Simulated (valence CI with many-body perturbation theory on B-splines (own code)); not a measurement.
**Lr⁴⁰⁺: what the settings do**

Computed by relativistic CI+MBPT: three valence electrons over a frozen Dirac-Fock core [Kr] 4d10 4f14, radial functions for each j: 6 s, 6 p, 5 d, 3 f, 1 g, with the one-electron correlation potential Σ1 (screened to all orders), the two-electron term Σ2, the three-electron term Σ3, Breit, model QED; selected single and double excitations, second order for the rest, scaled by the run's own slope (own B-spline code, finite nucleus).

The last digits are not significant, and no measured levels were compared; by estimate large intervals hold to a few tenths of a per cent, small ones and those within an open d or f shell to about a per cent. The list stops below the first excitations out of the core.

The reference run has the lowest level (5s^2 5p1/2) J=1/2 and an ionisation energy of 1637.64 eV. Its largest variational space holds 1846 state functions.

Levels are named by their leading jj configuration (3d3/2^4 stands for four electrons in 3d with j = 3/2), which in mixed levels can hold well under half, so a name can repeat and another be missing. Letters in brackets count levels of one name in rising energy.

Changed runs:
A. scale of Σ1 1 → 0; scale of Σ2 1 → 0; three-electron term on → off
B. selection threshold (hartree) 2e-08 → 1e-05
C. Breit term on → off
D. cutoff of virtual states (hartree) 21218 → 102.72 (bad on purpose)

Excitation energies of the reference run in cm⁻¹, and shifts in cm⁻¹:

```csv
Level,Reference,A,B,C,D
(5s 5p1/2^2) J=1/2,740218,-744,0,-8540,+214
(5s^2 5p3/2) J=3/2,1247120,-9873,-0.1,+13364,-983
(5s 5p1/2 5p3/2) J=3/2 [a],1901840,-17044,-0.1,+4865,-875
(5s 5p1/2 5p3/2) J=5/2,1955760,-13289,-0.3,+5173,-811
(5s 5p1/2 5p3/2) J=3/2 [b],2022720,-6531,-0.1,+5187,-714
(5s 5p1/2 5p3/2) J=1/2,2028350,-2478,-0.2,+4924,-670
Ionisation energy (eV),1637.64,-3.78,-3e-05,+2.98,-0.43
```

Cost: 5 timed runs behind this took 20 to 40 s of wall time each (median 37 s), on one thread of AMD EPYC 9R45 (Zen 5). The hosts were shared with other jobs, which can slow a run.
